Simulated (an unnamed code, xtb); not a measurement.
Final energies of C3H9Si (drawn as [CH2][SiH](C)C), multiplicity 2 in kcal/mol relative to the start "every atom displaced at random, sigma 0.30 A", each level at its own relaxed geometry (xtb for GFN2-xTB, else the unnamed code in def2-TZVP; the unnamed code runs unrestricted). A few starts can't show that the lowest structure is among them.

GFN2-xTB has no spin polarisation.

The structure taken as zero, at PBE0/def2-TZVP:

```xyz
13

C      0.0006     1.8653     0.3081
Si    -0.0002     0.1785    -0.4433
C     -1.5489    -0.7526     0.0521
C      1.5486    -0.7530     0.0508
H     -0.9109     2.4175     0.5199
H      0.9128     2.4122     0.5303
H     -0.0011     0.3160    -1.9348
H     -1.5834    -1.7332    -0.4293
H     -2.4464    -0.2036    -0.2438
H     -1.5875    -0.9043     1.1338
H      2.4460    -0.2046    -0.2464
H      1.5822    -1.7339    -0.4301
H      1.5883    -0.9042     1.1326
```
Charge 0, spin multiplicity 2.

```tsv
start	ends at PBE0 as	GFN2-xTB	PBE	PBE0
every atom displaced at random, sigma 0.30 A	same bonds (Cs)	0.0	0.0	0.0
positions of C1 and Si2 exchanged	CC(C)[SiH2] (C1)	-22.9	9.8	?
```

Problem. Estimate the withheld PBE0 energies.

Solution. 
- positions of C1 and Si2 exchanged, PBE0: 11.3
